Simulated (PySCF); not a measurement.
Es⁹⁴⁺ (einsteinium, charge +94) across methods

[He] 2s2 2p1, 2P determinant. Calculation: PySCF 2.14, in an uncontracted even-tempered set (18 s from 87 bohr⁻², ratio 2.2; 13 p from 110 bohr⁻², ratio 2.2; 5 d from 410 bohr⁻², ratio 2.4; 5 f from 620 bohr⁻², ratio 2.4; 4 g from 930 bohr⁻², ratio 2.4); the spin-free X2C one-electron Hamiltonian (Gaussian nucleus).

```tsv
method	E (hartree)	mean ε 2s α (eV)	mean ε 2s β (eV)	mean ε 2p α (eV)	Σ⟨r²⟩ (bohr²)	⟨S²⟩
PBE	-15605.82	-38355.9	-38303.7	-33612.7	0.008638	0.750
r2SCAN	-15603.83	-38374.3	-38315.0	-33640.0	0.008638	0.750
PBE0	-15604.63	-38413.9	-38350.7	-33672.2	0.008638	0.750
B97-3	-15604.61	-38416.8	-38354.8	-33674.4	0.008637	0.750
UHF	-15600.97734	-38586.3	-38490.0	-33849.8	0.008638	0.750
LDA	-15588.96	-38327.2	-38272.0	-33590.0	0.008647	0.750
```

(1) Estimate the same row for BP86.

Spin-orbit coupling, absent here, splits the open shell strongly.

Results:

(1) E (hartree) = -15607.36; mean ε 2s α (eV) = -38359.8; mean ε 2s β (eV) = -38308.5; mean ε 2p α (eV) = -33617.0; Σ⟨r²⟩ (bohr²) = 0.008636; ⟨S²⟩ = 0.750.
